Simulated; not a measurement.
Species: Yb. Configuration: [Kr] 4d10 4f14 5s1 5p6 6s2 5d1 (not the ground configuration).

Calculated with a radial shooting solver on a logarithmic mesh with Libxc functionals: scalar-relativistic Kohn-Sham, PBE, spin-polarised, spherical densities, finite nucleus; open shells are filled with parallel spins first (spin-orbit coupling, left out, can overturn this in heavy ions); Fermi nuclear charge, rms radius 5.3108 fm.

Energy parts (eV):
part                      energy
total                 -382486.40
kinetic                416703.91
electron-nucleus      -941183.09
Hartree                149953.58
exchange-correlation    -7960.79

Orbitals (lengths in bohr, moments of r in powers of bohr; <r^-3> diverges for s and p1/2; r(max) is where P^2 peaks):
| orbital | occ. | eigenvalue (eV) | <r^4> | <r^-3> | r(max) | <r> |
|---|---|---|---|---|---|---|
| 1s up | 1 | -61232.17 | 7.557e-07 | - | 0.01237 | 0.01966 |
| 1s down | 1 | -61232.05 | 7.557e-07 | - | 0.01237 | 0.01966 |
| 2s up | 1 | -10378.38 | 0.0001161 | - | 0.07058 | 0.08334 |
| 2s down | 1 | -10378.28 | 0.0001161 | - | 0.07058 | 0.08334 |
| 2p up | 3 | -9148.859 | 0.00008917 | 15970 | 0.05756 | 0.07414 |
| 2p down | 3 | -9148.765 | 0.00008917 | 15970 | 0.05756 | 0.07414 |
| 3s up | 1 | -2342.272 | 0.004343 | - | 0.1994 | 0.2167 |
| 3s down | 1 | -2342.209 | 0.004342 | - | 0.1994 | 0.2167 |
| 3p up | 3 | -1971.492 | 0.004611 | 3485 | 0.1966 | 0.2162 |
| 3p down | 3 | -1971.425 | 0.004610 | 3485 | 0.1966 | 0.2162 |
| 3d up | 5 | -1519.726 | 0.003595 | 458.0 | 0.1603 | 0.1961 |
| 3d down | 5 | -1519.649 | 0.003595 | 458.0 | 0.1603 | 0.1961 |
| 4s up | 1 | -464.2442 | 0.1054 | - | 0.4552 | 0.4881 |
| 4s down | 1 | -464.1162 | 0.1053 | - | 0.4552 | 0.4881 |
| 4p up | 3 | -342.5882 | 0.1404 | 789.0 | 0.4764 | 0.5185 |
| 4p down | 3 | -342.4429 | 0.1401 | 789.2 | 0.4764 | 0.5184 |
| 4d up | 5 | -182.3534 | 0.2183 | 87.19 | 0.4912 | 0.5606 |
| 4d down | 5 | -182.1403 | 0.2170 | 87.31 | 0.4912 | 0.5601 |
| 4f up | 7 | -7.3950 | 2.220 | 12.39 | 0.4841 | 0.7703 |
| 4f down | 7 | -6.8889 | 2.146 | 12.54 | 0.4834 | 0.7634 |
| 5s up | 1 | -59.3492 | 3.908 | - | 1.068 | 1.198 |
| 5s down | 0 | -58.0931 | 3.922 | - | 1.066 | 1.198 |
| 5p up | 3 | -31.3195 | 8.416 | 99.03 | 1.222 | 1.422 |
| 5p down | 3 | -30.0767 | 8.579 | 98.64 | 1.223 | 1.426 |
| 5d up | 1 | -2.2166 | 234.5 | 3.193 | 1.845 | 2.802 |
| 5d down | 0 | -1.4666 | 367.7 | 2.784 | 1.893 | 3.041 |
| 6s up | 1 | -4.7565 | 372.3 | - | 3.086 | 3.654 |
| 6s down | 1 | -4.2741 | 417.6 | - | 3.136 | 3.743 |
| 6p up | 0 | -1.4265 | 1914 | 5.075 | 4.269 | 5.338 |
| 6p down | 0 | -1.1494 | 2375 | 4.459 | 4.426 | 5.597 |

The highest occupied level is 5d up at -2.217 eV. The configuration is held as typed, so some empty levels lie below it. The electron density at the nucleus is 1.085e+06 e/bohr^3 (large components only). The density falls to 0.001 e/bohr^3 at r = 5.07 bohr. The spin density at the nucleus is 520.9 e/bohr^3 (1s 1.7, 2s 0.4, 3s 0.5, 4s 0.1, 5s 515.5, 6s 2.7).

Run time: the calculation behind this needed 0.33 s on one thread of Arm Neoverse V2. The host was shared with other jobs.
